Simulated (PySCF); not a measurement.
**How the electrostatic solvation energy scales with the dielectric constant**

System: HBF₂O, singlet, geometry from GFN2-xTB. Level: PBE/6-31+G* (PySCF). Sums are taken with unrounded values, so a last digit can differ.

IEF-PCM at a fixed geometry gives E(solvent) - E(gas) = -5.51 kcal/mol in water (ε = 78.3553). Other solvents: dimethylsulfoxide (ε = 46.826), chloroform (ε = 4.7113), n-hexane (ε = 1.8819).

Problem. Estimate the other solvents by scaling with f(ε) = (ε - 1)/(2ε + 1) (Onsager, for a dipole).

Solution. f = 0.4905 for water; each estimate is -5.51 × f(ε)/0.4905.
| solvent | f(ε) | estimate (kcal/mol) | IEF-PCM run (kcal/mol) |
|---|---|---|---|
| dimethylsulfoxide | 0.4842 | -5.44 | -5.43 |
| chloroform | 0.3561 | -4.00 | -3.90 |
| n-hexane | 0.1851 | -2.08 | -1.97 |
The scaling leaves out higher multipoles, the cavity's shape and the solute's polarisation. Cavity and dispersion terms are in neither column.
